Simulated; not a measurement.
Reactions of `[CH3][SbH2]`.

Gas-phase electronic energies from the program, PBE0-D4/def2-TZVP geometries. CBS: MP2 limit from def2 TZ/QZ plus the TZ coupled-cluster correction, frozen cores. This one scheme is used for every species, atoms too. Functionals use def2-TZVPP. No spin–orbit coupling; open shells (•) take unrestricted orbitals. Elements past krypton have def2 core potentials. Bonds to Sb are less sure, by a few kJ/mol each and by 10 to 20 or more in all where they break to atoms, as the def2 sets lack core-valence functions. Each species was taken in one conformer, which may not be the lowest.

| reaction | B2PLYP (kJ/mol) | CCSD(T)/CBS(def2) (kJ/mol) |
| --- | --- | --- |
| `[CH3][SbH2]` + `C=NCO` → `C=NC[O][SbH2]` + CH₄ | -33 | -33 |
| `[CH3][SbH2]` + `[SiH3]`• → `[CH3][SbH]`• + SiH₄ | -109 | -106 |
| `[CH3][SbH2]` + `NCOC[SiH3]` → `NC[O][SbH2]` + `CC[SiH3]` | -75 | -77 |
| `[CH3][SbH2]` + `[SiH3]Cl` → `Cl[SiH2][SbH2]` + CH₄ | -62 | -64 |
| `[CH3][SbH2]` → H• + `[CH3][SbH]`• | 289 | 301 |
| `[CH3][SbH2]` + `BN` → `N[BH][SbH2]` + CH₄ | -35 | -37 |
| `[CH3][SbH2]` + H• → `[CH3][SbH]`• + H₂ | -164 | -160 |
| `[CH3][SbH2]` + `[OH]`• → `[CH3][SbH]`• + H₂O | -225 | -229 |
| `[CH3][SbH2]` + `CC[SiH2]CS` → `SC[SiH2][SbH2]` + propane | -29 | -28 |
| `[CH3][SbH2]` + `CB(O)CN` → `[CH3][SbH][CH2]N` + `CBO` | 20 | 18 |

Largest T1 diagnostic: 0.015, for `[SiH3]`•.

Wall times of runs on species here: CCSD(T)/def2-TZVPP single point (23 runs), 0.1 s to 5.1 min each. They ran on 2 to 4 threads of various AMD EPYC and Arm Neoverse processors (where recorded), plus one NVIDIA H100 GPU for one of the runs. Some shared hosts and GPUs; development build.
